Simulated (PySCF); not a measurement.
Computed magnetic data of one metal complex (SC-NEVPT2 in the d shell, PySCF, with spin-orbit coupling):

| T / K | χT / cm³ K mol⁻¹ | μeff / μB |
| --- | --- | --- |
| 2 | 0.347 | 1.67 |
| 5 | 0.347 | 1.67 |
| 10 | 0.348 | 1.67 |
| 20 | 0.350 | 1.67 |
| 30 | 0.351 | 1.68 |
| 50 | 0.354 | 1.68 |
| 75 | 0.358 | 1.69 |
| 100 | 0.362 | 1.70 |
| 150 | 0.369 | 1.72 |
| 200 | 0.376 | 1.74 |
| 250 | 0.384 | 1.75 |
| 300 | 0.391 | 1.77 |

Powder magnetisation at 2 K: 0.15 μB at 0.5 T, 0.30 μB at 1 T, 0.55 μB at 2 T, 0.72 μB at 3 T, 0.89 μB at 5 T, 0.94 μB at 7 T.

Task: Which of these complexes, all computed at model or optimised geometries, gave the data?
A. [Mo(NCH)4]3+ (d3, tetrahedral)
B. V(CN)4 (d1, tetrahedral)
C. [CuI5]3- (d9, square pyramidal)
D. [TiO(CN)4]3- (d1, square pyramidal)

Result: A. [Mo(NCH)4]3+ (d3, tetrahedral) has NEVPT2: 2S+1 = 2, 1.77 μB at 300 K, 1.67 μB at 10 K, 0.94 μB at 7 T. The others: V(CN)4 (d1, tetrahedral) has NEVPT2: 2S+1 = 2, 1.73 μB at 300 K, 1.71 μB at 10 K, 0.97 μB at 7 T; [TiO(CN)4]3- (d1, square pyramidal) has NEVPT2: 2S+1 = 2, 1.74 μB at 300 K, 1.72 μB at 10 K, 0.97 μB at 7 T; [CuI5]3- (d9, square pyramidal) has NEVPT2: 2S+1 = 2, 2.11 μB at 300 K, 2.04 μB at 10 K, 1.16 μB at 7 T.

The d shell alone is too small an active space for [Mo(NCH)4]3+ (an active orbital has only 0.69 squared overlap with the free ion's shell): its levels, fitted parameters, g values and moments show what this model gives and aren't sound predictions.

The d shell alone is too small an active space for V(CN)4 (an active orbital has only 0.66 squared overlap with the free ion's shell): its levels, fitted parameters, g values and moments show what this model gives and aren't sound predictions.

The d shell alone is too small an active space for [TiO(CN)4]3- (an active orbital has only 0.56 squared overlap with the free ion's shell): its levels, fitted parameters, g values and moments show what this model gives and aren't sound predictions.

The d shell alone is too small an active space for [CuI5]3- (Cu(II) with such soft donors has much ligand-hole, Cu(I)-like character): its levels, fitted parameters, g values and moments show what this model gives and aren't sound predictions.

On [Mo(NCH)4]3+: The geometry is a model, and the complex may not exist in this form. The ground state is orbitally degenerate in this regular structure, which would distort (Jahn–Teller), so its moment is that of the undistorted model.

Cost: 4 timed runs behind this (inputs of 6 to 13 atoms) took 11 to 88 s of wall time each, on one thread of Arm Neoverse N1 or Arm Neoverse V1. The hosts were shared with other jobs, which can slow a run.
